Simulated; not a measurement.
A set of 12 reactions (substitution), with CCSD(T)/CBS values in kJ/mol:

| reaction | ΔE |
| --- | --- |
| `C[SiH](Cl)CF` + `NCF` → `FCNCF` + `C[SiH2]Cl` | 20.4 |
| `N#COC(F)[SiH3]` + `[SH][GeH3]` → `N#C[S][GeH3]` + `OC(F)[SiH3]` | -66.9 |
| `C[B](C)[ZnH]` + `[OH][Cd][Cl]` → `C[O][Cd][Cl]` + `C[BH][ZnH]` | 115.0 |
| `CC([SiH3])CO` + H₂Te → `CC([SiH3])[TeH]` + CH₃OH | -5.3 |
| `CCCCCCCCC` + CH₃SH → `CCCSC` + `CCCCCC` | -7.9 |
| `c1ccc(CCc2ccccc2)cc1` + `CCS` → `CCSc1ccccc1` + `CCc1ccccc1` | 8.9 |
| `CC[O][AlH][I]` + `COC(=O)O` → `CCOC(=O)OC` + `[OH][AlH][I]` | -13.4 |
| `N[CH2][GeH2][OH]` + `[SH][GeH3]` → `NC[S][GeH3]` + `[OH][GeH3]` | 23.8 |
| `N=C([SiH3])CCl` + H₂S → `N=C([SiH3])S` + `CCl` | -1.4 |
| `CN[CH2][SnH3]` + `SS` → `CNCSS` + `[SnH4]` | -9.0 |
| `[CH3][Ge]([CH3])([F])[F]` + `CSS` → `CSSC` + `[CH3][GeH]([F])[F]` | 47.2 |
| `[CH3][GeH2][CH]=O` + `OC1=NC1` → `COC1=NC1` + `O=[CH][GeH3]` | 75.1 |

Computed with an electronic-structure code on PBE0-D4/def2-TZVP structures; ΔE is electronic, products minus reactants. CCSD(T)/CBS adds triple-zeta CCSD(T) − MP2 to the extrapolated MP2 energy (def2 sets, frozen cores). This one scheme is used for every species. Functionals use def2-TZVPP. B3LYP here is the variant with VWN-RPA as its local correlation; programs differ in this. def2 core potentials past Kr. For Cd, Ge, I, Sn, Te outer-core shells are correlated without core-valence functions, which leaves a few kJ/mol of doubt a bond. Scalar relativity is left out up to krypton. Each species was taken in one conformer, which may not be the lowest.

Q: Give the mean, mean absolute and largest difference (level minus CCSD(T)/CBS, kJ/mol) for: PBE-D4, B3LYP-D4, ωB97M-V, PBE, r2SCAN, PBE0, HF/def2-TZVPP, MP2/def2-TZVPP, SCS-MP2/def2-TZVPP, CCSD/def2-TZVPP, CCSD(T)/def2-TZVPP, MP2/def2-QZVPP, SCS-MP2/def2-QZVPP, HF/CBS(def2). (An estimate is asked.)

A: The calculation gave: 
```json
{"level": "PBE-D4", "mean": "-4.3", "mean absolute": "6.2", "largest": "-15.9"}
{"level": "B3LYP-D4", "mean": "-3.3", "mean absolute": "5.4", "largest": "-11.3"}
{"level": "ωB97M-V", "mean": "0.2", "mean absolute": "3.3", "largest": "12.2"}
{"level": "PBE", "mean": "-4.2", "mean absolute": "6.8", "largest": "-15.0"}
{"level": "r2SCAN", "mean": "-3.3", "mean absolute": "5.9", "largest": "-14.3"}
{"level": "PBE0", "mean": "-2.0", "mean absolute": "5.3", "largest": "10.5"}
{"level": "HF/def2-TZVPP", "mean": "-0.2", "mean absolute": "8.1", "largest": "-24.5"}
{"level": "MP2/def2-TZVPP", "mean": "-0.4", "mean absolute": "2.2", "largest": "5.7"}
{"level": "SCS-MP2/def2-TZVPP", "mean": "-1.1", "mean absolute": "1.8", "largest": "-7.2"}
{"level": "CCSD/def2-TZVPP", "mean": "2.1", "mean absolute": "4.3", "largest": "10.0"}
{"level": "CCSD(T)/def2-TZVPP", "mean": "0.7", "mean absolute": "3.1", "largest": "7.2"}
{"level": "MP2/def2-QZVPP", "mean": "-0.9", "mean absolute": "2.8", "largest": "-6.9"}
{"level": "SCS-MP2/def2-QZVPP", "mean": "-1.4", "mean absolute": "1.8", "largest": "-3.3"}
{"level": "HF/CBS(def2)", "mean": "-0.4", "mean absolute": "8.3", "largest": "-24.0"}
```

The largest T1 diagnostic in the set is 0.016, for `C[O][Cd][Cl]` (customary mark 0.02).

CCSD(T)/CBS is a level of theory with its own doubt, and the functionals carry their triple-zeta basis error, so these figures describe this set and don't rank the functionals.

Wall-clock times of runs on species here (3 to 29 atoms): PBE-D4/def2-TZVPP single point (47 runs), 0.2 to 12 s each on 2 to 10 threads, plus one NVIDIA H100 GPU for 6 of the runs; B3LYP-D4/def2-TZVPP single point (47 runs), 0.25 to 16 s each on 2 to 10 threads, plus one NVIDIA H100 GPU for 6 of the runs; wB97M-V/def2-TZVPP single point (47 runs), 0.7 to 32 s each on 2 to 10 threads, plus one NVIDIA H100 GPU for 6 of the runs; CCSD(T)/def2-QZVPP single point (8 runs), 3 to 87 s each on 2 to 4 threads, plus one NVIDIA H100 GPU for one of the runs; PBE0-D4/def2-TZVP relaxation (47 runs), 0.6 s to 1.8 min each on 2 to 10 threads, plus one NVIDIA H100 GPU for 6 of the runs; PBE0-D4/def2-TZVP vibrational analysis (31 runs), 1.5 s to 9.3 min each on 2 to 4 threads. They ran on various AMD EPYC, Arm Neoverse and Intel Xeon processors (where recorded). Some hosts and some GPUs were shared, and the program was a development build.
